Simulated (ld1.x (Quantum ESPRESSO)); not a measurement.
# LDA (PZ) ultrasoft dataset for manganese (Mn), scalar-relativistic all-electron reference.

ld1.x (Quantum ESPRESSO) 7.5 was run on this input:

```
&input
   title='Mn', zed=25., rel=1, dft='PZ', iswitch=3,
   config='[Ar] 3d6 4s1 4p0',
   nld=3, rlderiv=4.90, eminld=-2.0, emaxld=5.0, deld=0.02
 /
 &inputp
   pseudotype=3, tm=.true., lloc=-1, rcloc=4.10,
   nlcc=.false.,
   which_augfun='PSQ', rmatch_augfun_nc=.true.,
   file_pseudopw='Mn.UPF', file_wfcaegen='ae.wfc', file_wfcncgen='nc.wfc', file_beta='beta', file_chi='chi', file_wfcusgen='us.wfc'
 /
6
4S  1  0   1.00   0.00  2.15  2.35  0.0
4S  1  0   0.00   4.95  2.15  2.35  0.0
4P  2  1   0.00   0.00  3.90  4.50  0.0
4P  2  1   0.00   3.60  3.90  4.50  0.0
3D  3  2   6.00   0.00  0.90  1.15  0.0
3D  3  2   0.00   3.90  0.90  1.15  0.0
 &test
   configts(1)='3d6 4s1 4p0'
 /
```

Command:

```bash
ld1.x < Mn.in > Mn.out
```

The program printed (shortened: banner, matrices, multipoles, cross overlaps and the repeated all-electron block are left out):

```
[... start of the log left out ...]

     normalization and overlap integrals

     s(1S/1S) =  1.000000  <r> =   0.0610  <r2> =    0.0050  r(max) =   0.0400
     s(2S/2S) =  1.000000  <r> =   0.2801  <r2> =    0.0927  r(max) =   0.2331
     s(2P/2P) =  1.000000  <r> =   0.2474  <r2> =    0.0753  r(max) =   0.1885
     s(3S/3S) =  1.000000  <r> =   0.8574  <r2> =    0.8505  r(max) =   0.7361
     s(3P/3P) =  1.000000  <r> =   0.9134  <r2> =    0.9881  r(max) =   0.7547
     s(3D/3D) =  1.000000  <r> =   1.3788  <r2> =    2.7299  r(max) =   0.7739
     s(4S/4S) =  1.000000  <r> =   3.2716  <r2> =   12.5093  r(max) =   2.6016
     s(4P/4P) =  1.000000  <r> =   4.9644  <r2> =   29.7450  r(max) =   3.7383

     ------------------------ End of All-electron run ------------------------

     --------------------- Generating US pseudopotential ---------------------

      Generating local potential from pseudized AE potential:
      Matching radius rcloc =   4.1000

      Local pseudo, rcloc= 4.080 Estimated cut-off energy=     3.82 Ry
      Wfc-us  4S rcutus= 2.354  Estimated cut-off energy=     7.77 Ry
      Wfc-us  4S rcutus= 2.354  Estimated cut-off energy=    18.55 Ry
      Wfc-us  4P rcutus= 4.509  Estimated cut-off energy=     3.77 Ry
      Wfc-us  4P rcutus= 4.509  Estimated cut-off energy=     7.52 Ry
      Wfc-us  3D rcutus= 1.140  Estimated cut-off energy=    87.11 Ry
      Wfc-us  3D rcutus= 1.140  Estimated cut-off energy=   129.11 Ry

     Q pseudized with Bessel functions
     Expected ecutrho=     516.5358 due to l1=  2   l2=  2

 %%%%%%%%%%%%%%%%%%%%%%%%%%%%%%%%%%%%%%%%%%%%%%%%%%%%%%%%%%%%%%%%%%%%%%%%%%%%%%
     Error in routine chargeps (1):
     negative rho
 %%%%%%%%%%%%%%%%%%%%%%%%%%%%%%%%%%%%%%%%%%%%%%%%%%%%%%%%%%%%%%%%%%%%%%%%%%%%%%

     stopping ...
```

The run stopped because the spherical valence density built from the smooth waves and the augmentation charge turned negative at some radius.

The run took about 0.59 s on one core of a shared server CPU.
